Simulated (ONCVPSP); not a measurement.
Cutoff test, Np (Z = 93), ONCV

ONCVPSP 4.0.1 input, shortened (lines: element, Z, core and valence counts, functional; n l f; lmax; l rc ep ncon nbas qcut; lloc lpopt rc5 dvloc0; l nproj debl; icmod fcfact rcfact), LDA (Perdew-Wang 92), scalar-relativistic:

```
  Np 93.00   14    4  -001012      upf
    1    0    2.00
    2    0    2.00
    2    1    6.00
    3    0    2.00
    3    1    6.00
    3    2   10.00
    4    0    2.00
    4    1    6.00
    4    2   10.00
    4    3   14.00
    5    0    2.00
    5    1    6.00
    5    2   10.00
    6    0    2.00
    5    3    4.00
    6    1    6.00
    6    2    1.00
    7    0    1.50
    3
    0    3.65    0.00    3    7    1.80
    1    1.75    0.00    4    8    3.80
    2    3.05    0.00    4    8    2.70
    3    2.00    0.00    4    9    7.40
    4    3    1.70    0.00
    0    2    3.50
    1    2    3.70
    2    3    3.10
    3    2    3.20
    1    0.35    0.00
```

Problem. For each optimised wave give the share of its norm inside rc, the residual kinetic energy above qcut (Ha) and the cutoffs (Ha) for errors of 10, 1, 0.1 and 0.01 mHa per electron.

Solution.

```tsv
wave	norm inside rc	residual KE	10 mHa	1 mHa	0.1 mHa	0.01 mHa
7s	0.495	1.0e-03	0.9	1.8	8.8	15.2
s projector 2	0.161	5.2e-01	15.6	33.3	74.5	not reached
6p	0.519	1.9e-02	9.7	56.7	68.2	89.4
p projector 2	0.083	5.2e-02	11.4	34.1	62.9	80.4
6d	0.577	5.3e-03	3.3	7.3	22.6	26.6
d projector 2	0.209	7.3e-01	5.8	9.7	25.8	31.5
d projector 3	0.146	1.6e+00	10.5	15.4	39.2	44.4
5f	0.843	2.1e-04	21.8	25.2	37.6	86.9
f projector 2	0.242	3.2e-03	25.2	39.5	102.5	117.9
```

The occupied waves need 57 Ha and 68 Ha for 1 and 0.1 mHa. Note: ghosts flagged at negative energy: s at -27.0 eV; GHOST(+) flagged for s at 93.0 eV. A true bound ghost makes a file unfit for plane-wave use.

Time and hardware: the ONCVPSP run behind this took 6.1 s of wall time on one thread (processor not recorded).
